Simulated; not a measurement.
Species: Nd XLIII. Configuration: [He] 2s2 2p4 3s2 3p6 4f2 (not the ground configuration).

Calculated with a radial shooting solver on a logarithmic mesh with Libxc functionals: scalar-relativistic Kohn-Sham, r2SCAN, spin-unpolarised, spherical densities, finite nucleus; meta-GGA in the generalised Kohn-Sham scheme; Fermi nuclear charge, rms radius 4.9123 fm.

Energy parts (eV):
| part | energy |
|---|---|
| total | -205987.06 |
| kinetic | 221999.25 |
| electron-nucleus | -451235.17 |
| Hartree | 26518.41 |
| exchange-correlation | -3269.55 |

Orbitals (lengths in bohr, moments of r in powers of bohr; <r^-3> diverges for s and p1/2; r(90%) holds 90 % of the orbital's charge):
| orbital | occ. | eigenvalue (eV) | <1/r> | r(90%) | <r^-3> |
|---|---|---|---|---|---|
| 1s | 2 | -46525.52 | 66.08 | 0.0426 | - |
| 2s | 2 | -9807.356 | 15.64 | 0.152 | - |
| 2p | 4 | -9113.356 | 14.70 | 0.140 | 9480 |
| 3s | 2 | -3713.075 | 6.261 | 0.350 | - |
| 3p | 6 | -3491.079 | 5.968 | 0.347 | 2416 |
| 3d | 0 | -3245.035 | 5.743 | 0.314 | 359.2 |
| 4s | 0 | -1891.539 | 3.221 | 0.648 | - |
| 4f | 2 | -1613.593 | 2.909 | 0.570 | 38.96 |

The highest occupied level is 4f at -1613.6 eV. The configuration is held as typed, so some empty levels lie below it. The electron density at the nucleus is 4.75e+05 e/bohr^3 (large components only). The density falls to 0.001 e/bohr^3 at r = 1.00 bohr. Summed over all electrons, <r^2> = 0.9141 bohr^2, which gives a Langevin (diamagnetic) susceptibility term of -0.724 x 10^-6 cm^3/mol.

Time and hardware: the run behind this took 0.09 s (wall time) on one thread (processor not recorded).
